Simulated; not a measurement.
`Cl[SiH2]I` + `[SiH3][CH2][GaH][Cl]` → `[SiH3]C[SiH2]I` + `[Cl][GaH][Cl]`  (redistribution)

Calculated with an electronic-structure code (gas phase, PBE0-D4/def2-TZVP geometries, no zero-point term in ΔE). CCSD(T)/CBS is the MP2 limit (def2-TZVPP, def2-QZVPP) plus CCSD(T) − MP2 in def2-TZVPP, frozen cores. Elements past krypton have def2 core potentials. For Ga, I outer-core shells are correlated without core-valence functions, which leaves a few kJ/mol of doubt a bond. Scalar relativity is left out up to krypton. One conformer a species, not always the lowest.

```json
{"level": "MP2/def2-QZVPP", "ΔE (kcal/mol)": "-6.4"}
{"level": "HF/CBS(def2)", "ΔE (kcal/mol)": "-10.5"}
```

(1) What does CCSD(T)/CBS give? (Best estimate.)

Largest T1 diagnostic among the species: 0.012.

Answers

(1) The program gave: -6.6 kcal/mol. The listed levels differ from it by 0.2, -3.9 kcal/mol.

In def2-TZVPP, CCSD(T) changes the Hartree–Fock value by +2.7 kcal/mol (the triples alone add +0.2 kcal/mol) and MP2 changes it by +3.5 kcal/mol.

CCSD(T)/CBS has its own doubt, a few kJ/mol and more with outer-core shells, so smaller differences from it don't rank the levels.

Wall times of runs on species here (4 to 11 atoms): PBE0-D4/def2-TZVPP single point (4 runs), 1.4 to 4.2 s each; CCSD(T)/def2-TZVPP single point (4 runs), 8.5 s to 4.3 min each. They ran on 2 to 4 threads of Arm Neoverse V1 or Intel Xeon Platinum 8581C (where recorded). Some hosts were shared, so the times are rough. The program was a development build.
